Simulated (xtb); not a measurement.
C5H13N2, doublet, at a GFN2-xTB geometry, atoms displaced at random by about 0.1 Å a coordinate; xtb 6.7.1 with GFN1-xTB.

xtb was given this input:
```
$ xtb mol.xyz --gfn 1 --uhf 1 --opt loose --json

# file mol.xyz
20

C      2.98044532    -0.52590819    -0.65775478
N      2.15426411     0.02316388     0.11315127
C      0.80076200     0.74265079    -0.07595163
C     -0.09470102    -0.41687591     0.36371661
N     -1.42223649    -0.01653603     0.03255703
C     -2.05492209     0.82746555     1.18667950
C     -2.39317273    -0.81880130    -0.62533224
H      2.56074049    -0.21172974    -1.76570106
H      3.99691003     0.10609265    -0.77550038
H      2.76404072    -1.75740482    -0.58917820
H      0.77634687     1.51493931     0.44740398
H      0.75327499     1.10079245    -1.04977420
H      0.24367623    -1.22034231    -0.50873127
H     -0.05635703    -0.77862838     1.06054585
H     -2.87198318     1.48175084     0.97246225
H     -1.12884806     1.51738787     1.57489087
H     -2.32405715     0.06241046     2.06735329
H     -2.40899358    -1.84192157     0.02918478
H     -2.02669335    -1.02454123    -1.62541865
H     -3.13507071    -0.15550833    -0.92510194
```

The log (banner, timings and long lists left out):

```
   ID    Z sym.   atoms
    1    6 C      1, 3, 4, 6, 7
    2    7 N      2, 5
    3    1 H      8-20

           -------------------------------------------------
          |                Calculation Setup                |
           -------------------------------------------------

           -------------------------------------------------
          |                 G F N 1 - x T B                 |
           -------------------------------------------------

          ...................................................
          :                      SETUP                      :
          :.................................................:
          :  # basis functions                  54          :
          :  # atomic orbitals                  54          :
          :  # shells                           40          :
          :  # electrons                        43          :
          :  # halogen bonds                     0          :
          :  max. iterations                   250          :
          :  Hamiltonian                  GFN1-xTB          :
          :  restarted?                      false          :
          :  GBSA solvation                  false          :
          :  PC potential                    false          :
          :  electronic temp.          300.0000000     K    :
          :  accuracy                    1.0000000          :
          :  -> integral cutoff          0.2500000E+02      :
          :  -> integral neglect         0.1000000E-07      :
          :  -> SCF convergence          0.1000000E-05 Eh   :
          :  -> wf. convergence          0.2000000E-04 e    :
          :  Broyden damping             0.4000000          :
          :  net charge                          0          :
          :  unpaired electrons                  1          :
          ...................................................

 iter      E             dE          RMSdq      gap      omega  full diag
   1    -23.9629472 -0.239629E+02  0.734E+00    5.09       0.0  T
   2    -24.0068934 -0.439462E-01  0.451E+00    5.43       1.0  T
   3    -24.0069165 -0.230619E-04  0.618E-01    5.72       1.0  T
   4    -24.0085004 -0.158394E-02  0.104E-01    5.55       1.0  T
   5    -24.0087548 -0.254382E-03  0.157E-02    5.61       1.4  T
   6    -24.0087597 -0.495328E-05  0.480E-03    5.60       4.7  T
   7    -24.0087599 -0.176272E-06  0.936E-04    5.60      23.9  T
[...]
         :: total energy             -23.584526592562 Eh    ::
 * total energy  :   -23.5845266 Eh     change       -0.2586376E-11 Eh
 * total energy  :   -23.8011501 Eh     change       -0.2166235E+00 Eh
 * total energy  :   -23.8632119 Eh     change       -0.6206176E-01 Eh
 * total energy  :   -23.8776920 Eh     change       -0.1448010E-01 Eh
 * total energy  :   -23.8789857 Eh     change       -0.1293695E-02 Eh
 * total energy  :   -23.8812822 Eh     change       -0.2296554E-02 Eh
 * total energy  :   -23.8815717 Eh     change       -0.2894722E-03 Eh
 * total energy  :   -23.8817131 Eh     change       -0.1414148E-03 Eh
 * total energy  :   -23.8817741 Eh     change       -0.6101860E-04 Eh
 * total energy  :   -23.8818128 Eh     change       -0.3862962E-04 Eh
   *** GEOMETRY OPTIMIZATION CONVERGED AFTER 10 ITERATIONS ***
         :: total energy             -23.881812758328 Eh    ::
[...]
    16H     0.02650  0.08901   0.973  0.000  0.000
    17H     0.01630  0.07657   0.984  0.000  0.000
    18H     0.01583  0.07592   0.984  0.000  0.000
    19H     0.02464  0.08640   0.975  0.000  0.000
    20H     0.02574  0.08759   0.974  0.000  0.000

Wiberg/Mayer (AO) data.
largest (>0.10) Wiberg bond orders for each atom

 ---------------------------------------------------------------------------
     #   Z sym  total        # sym  WBO       # sym  WBO       # sym  WBO
 ---------------------------------------------------------------------------
     1   6 C    3.983 --     2 N    1.071     8 H    0.978     9 H    0.959
                            10 H    0.947
     2   7 N    2.406 --     3 C    1.082     1 C    1.071
     3   6 C    3.979 --     2 N    1.082    12 H    0.964    11 H    0.962
                             4 C    0.929
     4   6 C    3.972 --     5 N    0.986    13 H    0.979    14 H    0.975
                             3 C    0.929
     5   7 N    3.051 --     4 C    0.986     6 C    0.984     7 C    0.978
     6   6 C    3.978 --    15 H    0.987    16 H    0.985     5 N    0.984
                            17 H    0.981
     7   6 C    3.977 --    20 H    0.987    19 H    0.986    18 H    0.983
                             5 N    0.978
     8   1 H    1.006 --     1 C    0.978
     9   1 H    1.018 --     1 C    0.959
    10   1 H    1.015 --     1 C    0.947
    11   1 H    1.023 --     3 C    0.962
    12   1 H    1.013 --     3 C    0.964
    13   1 H    1.012 --     4 C    0.979
    14   1 H    1.008 --     4 C    0.975
    15   1 H    1.013 --     6 C    0.987
    16   1 H    1.013 --     6 C    0.985
    17   1 H    1.004 --     6 C    0.981
    18   1 H    1.003 --     7 C    0.983
    19   1 H    1.014 --     7 C    0.986
    20   1 H    1.012 --     7 C    0.987
 ---------------------------------------------------------------------------

Topologies differ in total number of bonds
Writing topology from bond orders to xtbtopo.mol

 dipole moment from electron density (au)
     X       Y       Z
  -0.6041  -0.5139  -0.4047  total (Debye):    2.263

optimized geometry written to: xtbopt.xyz

           -------------------------------------------------
          | TOTAL ENERGY              -23.881812758328 Eh   |
          | GRADIENT NORM               0.002355964128 Eh/α |
          | HOMO-LUMO GAP               6.029914366989 eV   |
           -------------------------------------------------

normal termination of xtb
```
